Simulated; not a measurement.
Fr V, 83 electrons, occupied as [Hg] 6p3. All-electron calculation, scalar-relativistic Kohn-Sham, Slater X-alpha with alpha = 0.933, spin-polarised, spherical densities, point nucleus; open shells are filled with parallel spins first (spin-orbit coupling, left out, can overturn this in heavy ions). Program: a radial shooting solver on a logarithmic mesh with Libxc functionals.

Normalised radial functions P(r) = r R(r), r in bohr:

```
   r/bohr * 6s up, o 6p down (the largest magnitude, 0.917, reaches the edge; | marks zero, & curves that meet)
 0.002895                             o  *
 0.004496                             |o *
 0.006981                             |o *
  0.01093                             | &
  0.01696                             *  o
  0.02634                          *  |    o
   0.0409                        *    |   o
  0.06351                            *o
  0.09861                       o     |     *
   0.1531                         o   |   *
   0.2396                    *        |      o
   0.3721                          *  |    o
   0.5777                 o           |              *
   0.8971                        o  * |
    1.393  *                          |                   o
    2.163          *                  |                     o
    3.358                          *  |      o
    5.256                             *o
```

6s up: eigenvalue -71.869 eV, 5 radial nodes at r = 0.0169, 0.0688, 0.177, 0.392, 0.869 bohr, <r> = 1.65 bohr, 90 % of the charge inside 2.32 bohr. 6p down (empty): eigenvalue -47.658 eV, 4 radial nodes at r = 0.0638, 0.182, 0.423, 0.983 bohr, <r> = 1.94 bohr, 90 % of the charge inside 2.76 bohr.

The calculation behind this took 0.42 s on one thread (processor not recorded).
